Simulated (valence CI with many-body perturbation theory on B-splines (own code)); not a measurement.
## E1 line list for Mc CIII

Calculated by valence CI with perturbative core correlation (CI+MBPT): three valence electrons over a frozen Dirac-Fock core [Ne], radial functions for each j: 11 s, 11 p, 9 d, 7 f, 5 g, 2 h, 1 i, with the one-electron correlation potential Σ1, the two-electron term Σ2, the three-electron term Σ3, Breit, model QED; selected CI, second order for the rest (own B-spline code, finite nucleus).

The last digits are not significant, and no measured levels were compared; by estimate large intervals hold to a few tenths of a per cent, small ones and those within an open d or f shell to about a per cent. The start configuration was taken from a lighter ion of the sequence.

Lines 51 to 100 of 239 in falling wavelength, among levels below 668.79 Ry, chosen from the strongest by gf and those to the six lowest levels. Wavelengths and rates use the calculated energies. Electric multipoles are in the length gauge, E1 and E2 with the static RPA response of the core. Weak lines are less certain than strong ones. Lines between different terms over intervals too small for the method are left out, as are lines whose strength nearly cancels. The highest levels of a list are the least certain.

Levels are named by their leading jj configuration (3d3/2^4 stands for four electrons in 3d with j = 3/2), which in mixed levels can hold well under half, so a name can repeat and another be missing. Letters in brackets count levels of one name in rising energy.

| λ vac (nm) | Upper | Lower | A (s⁻¹) | S (a.u.) with core polarisation | S without |
| --- | --- | --- | --- | --- | --- |
| 1.234 | (3s 3p3/2 3d5/2) J=5/2 [a] | (3s 3p3/2^2) J=5/2 | 2.78e+12 | 1.55e-02 | 1.56e-02 |
| 1.231 | (3p1/2 3p3/2 3d5/2) J=1/2 | (3s 3p3/2 3d3/2) J=1/2 [a] | 1.79e+12 | 3.31e-03 | 3.33e-03 |
| 1.231 | (3s 3d3/2 3d5/2) J=7/2 [a] | (3s 3p3/2 3d3/2) J=5/2 [a] | 4.03e+12 | 2.97e-02 | 2.99e-02 |
| 1.231 | (3p1/2 3p3/2 3d5/2) J=3/2 [b] | (3s 3p3/2 3d3/2) J=1/2 [b] | 1.67e+12 | 6.16e-03 | 6.21e-03 |
| 1.229 | (3s 3p1/2 3d5/2) J=5/2 [b] | (3s 3p1/2 3p3/2) J=3/2 [b] | 2.32e+12 | 1.28e-02 | 1.29e-02 |
| 1.228 | (3p1/2 3d3/2 3d5/2) J=7/2 | (3p1/2 3p3/2 3d3/2) J=5/2 [a] | 2.42e+12 | 1.77e-02 | 1.78e-02 |
| 1.228 | (3p1/2 3p3/2 3d5/2) J=5/2 [a] | (3p1/2 3p3/2^2) J=5/2 | 1.97e+12 | 1.08e-02 | 1.09e-02 |
| 1.228 | (3s 3d3/2 3d5/2) J=3/2 [b] | (3s 3p3/2 3d3/2) J=3/2 [b] | 1.77e+12 | 6.46e-03 | 6.51e-03 |
| 1.227 | (3p1/2 3d3/2 3d5/2) J=3/2 | (3p1/2 3p3/2 3d3/2) J=3/2 [a] | 2.10e+12 | 7.65e-03 | 7.71e-03 |
| 1.227 | (3s 3p3/2 3d5/2) J=5/2 [b] | (3s 3p3/2^2) J=3/2 | 6.00e+12 | 3.28e-02 | 3.31e-02 |
| 1.227 | (3p1/2 3d3/2 3d5/2) J=1/2 | (3p1/2 3p3/2 3d3/2) J=1/2 [a] | 3.11e+12 | 5.66e-03 | 5.71e-03 |
| 1.225 | (3s 3p1/2 3d5/2) J=3/2 | (3s 3p1/2 3p3/2) J=3/2 [b] | 6.76e+11 | 2.45e-03 | 2.47e-03 |
| 1.224 | (3s 3d3/2 3d5/2) J=5/2 [a] | (3s 3p3/2 3d3/2) J=3/2 [a] | 3.11e+12 | 1.69e-02 | 1.70e-02 |
| 1.222 | (3p1/2 3d3/2 3d5/2) J=5/2 | (3p1/2 3p3/2 3d3/2) J=5/2 [a] | 1.35e+12 | 7.29e-03 | 7.34e-03 |
| 1.222 | (3s^2 3d5/2) J=5/2 | (3s^2 3p3/2) J=3/2 | 3.90e+12 | 2.10e-02 | 2.12e-02 |
| 1.220 | (3p1/2^2 3d5/2) J=5/2 | (3p1/2^2 3p3/2) J=3/2 | 2.36e+12 | 1.27e-02 | 1.28e-02 |
| 1.220 | (3s 3p1/2 3d5/2) J=7/2 | (3s 3p1/2 3p3/2) J=5/2 | 3.41e+12 | 2.45e-02 | 2.46e-02 |
| 1.219 | (3p1/2 3p3/2 3d5/2) J=3/2 [b] | (3s 3p3/2 3d3/2) J=1/2 [a] | 1.18e+12 | 4.24e-03 | 4.27e-03 |
| 1.219 | (3p1/2 3p3/2 3d5/2) J=5/2 [b] | (3p1/2 3p3/2^2) J=3/2 | 5.11e+12 | 2.74e-02 | 2.76e-02 |
| 1.218 | (3s 3p3/2 3d5/2) J=7/2 [a] | (3s 3p3/2^2) J=5/2 | 4.62e+12 | 3.30e-02 | 3.32e-02 |
| 1.217 | (3s 3p3/2 3d5/2) J=3/2 [b] | (3s 3p3/2^2) J=1/2 | 3.05e+12 | 1.08e-02 | 1.09e-02 |
| 1.216 | (3s 3d3/2 3d5/2) J=3/2 [a] | (3s 3p3/2 3d3/2) J=1/2 [b] | 1.31e+12 | 4.66e-03 | 4.70e-03 |
| 1.215 | (3s 3p1/2 3d5/2) J=5/2 [a] | (3s 3p1/2 3p3/2) J=3/2 [a] | 3.65e+12 | 1.94e-02 | 1.95e-02 |
| 1.209 | (3p1/2 3p3/2 3d5/2) J=7/2 [b] | (3p1/2 3p3/2^2) J=5/2 | 4.35e+12 | 3.04e-02 | 3.06e-02 |
| 1.209 | (3s 3d3/2 3d5/2) J=3/2 [a] | (3s 3p3/2 3d3/2) J=3/2 [a] | 8.70e+11 | 3.03e-03 | 3.06e-03 |
| 1.204 | (3s 3d3/2 3d5/2) J=3/2 [a] | (3s 3p3/2 3d3/2) J=1/2 [a] | 1.57e+12 | 5.43e-03 | 5.47e-03 |
| 1.201 | (3p1/2^2 3d3/2) J=3/2 | (3s^2 3p3/2) J=3/2 | 2.04e+08 | 6.99e-07 | 7.07e-07 |
| 1.196 | (3s 3p1/2 3d5/2) J=5/2 [b] | (3s 3p1/2 3p3/2) J=5/2 | 6.51e+11 | 3.30e-03 | 3.33e-03 |
| 1.195 | (3s 3d3/2 3d5/2) J=9/2 | (3s 3p3/2 3d3/2) J=7/2 | 3.49e+12 | 2.94e-02 | 2.96e-02 |
| 1.192 | (3s 3p1/2 3d5/2) J=3/2 | (3s 3p1/2 3p3/2) J=5/2 | 6.90e+10 | 2.31e-04 | 2.33e-04 |
| 1.179 | (3s 3d3/2 3d5/2) J=7/2 [b] | (3s 3p3/2 3d3/2) J=7/2 | 5.75e+11 | 3.73e-03 | 3.76e-03 |
| 1.176 | (3s 3p3/2 3d5/2) J=7/2 [b] | (3s 3p3/2^2) J=5/2 | 1.61e+12 | 1.03e-02 | 1.04e-02 |
| 1.160 | (3s 3p1/2 3d5/2) J=5/2 [b] | (3s 3p1/2 3p3/2) J=3/2 [a] | 4.72e+09 | 2.18e-05 | 2.20e-05 |
| 1.155 | (3s 3p1/2 3d5/2) J=3/2 | (3s 3p1/2 3p3/2) J=3/2 [a] | 2.60e+11 | 7.93e-04 | 7.99e-04 |
| 0.3869 | (3s^2 3p3/2) J=3/2 | (3s 3p1/2^2) J=1/2 | 1.61e+11 | 1.85e-05 | 1.86e-05 |
| 0.3260 | (3s 3p1/2 3p3/2) J=3/2 [a] | (3s^2 3p1/2) J=1/2 | 2.33e+12 | 1.59e-04 | 1.60e-04 |
| 0.3258 | (3s 3p3/2 3d3/2) J=5/2 [a] | (3s^2 3d3/2) J=3/2 | 1.74e+13 | 1.78e-03 | 1.80e-03 |
| 0.3251 | (3p1/2 3p3/2 3d5/2) J=7/2 [a] | (3s 3p1/2 3d5/2) J=5/2 [b] | 1.10e+13 | 1.49e-03 | 1.51e-03 |
| 0.3251 | (3s 3p3/2 3d5/2) J=5/2 [a] | (3s^2 3d5/2) J=5/2 | 3.49e+13 | 3.55e-03 | 3.59e-03 |
| 0.3242 | (3s 3p3/2^2) J=5/2 | (3s^2 3p3/2) J=3/2 | 6.67e+13 | 6.73e-03 | 6.80e-03 |
| 0.3240 | (3p1/2 3p3/2^2) J=3/2 | (3s 3p1/2 3p3/2) J=1/2 | 1.02e+14 | 6.85e-03 | 6.92e-03 |
| 0.3238 | (3p1/2 3p3/2 3d5/2) J=3/2 [a] | (3s 3p1/2 3d5/2) J=3/2 | 7.79e+13 | 5.22e-03 | 5.27e-03 |
| 0.3234 | (3p1/2 3p3/2 3d5/2) J=7/2 [a] | (3s 3p1/2 3d5/2) J=7/2 | 1.45e+13 | 1.94e-03 | 1.96e-03 |
| 0.3233 | (3p1/2 3p3/2 3d3/2) J=5/2 [b] | (3s 3p1/2 3d3/2) J=3/2 [b] | 1.13e+14 | 1.13e-02 | 1.14e-02 |
| 0.3233 | (3p1/2 3p3/2^2) J=5/2 | (3s 3p1/2 3p3/2) J=3/2 [b] | 5.30e+13 | 5.30e-03 | 5.35e-03 |
| 0.3232 | (3s 3p1/2 3d3/2) J=3/2 [a] | (3s 3p1/2^2) J=1/2 | 1.14e+12 | 7.58e-05 | 7.63e-05 |
| 0.3232 | (3p1/2 3p3/2 3d5/2) J=5/2 [a] | (3s 3p1/2 3d5/2) J=5/2 [b] | 5.57e+13 | 5.57e-03 | 5.62e-03 |
| 0.3231 | (3s 3p3/2 3d5/2) J=3/2 [a] | (3s^2 3d5/2) J=5/2 | 2.26e+13 | 1.50e-03 | 1.52e-03 |
| 0.3229 | (3p1/2 3p3/2 3d5/2) J=9/2 | (3s 3p1/2 3d5/2) J=7/2 | 6.42e+13 | 1.07e-02 | 1.08e-02 |
| 0.3228 | (3p1/2 3p3/2 3d3/2) J=5/2 [a] | (3s 3p1/2 3d3/2) J=5/2 | 3.16e+13 | 3.15e-03 | 3.18e-03 |

Run time: the run behind this took 91 s (wall time) on one thread of Arm Neoverse V2. The host was shared with other jobs.
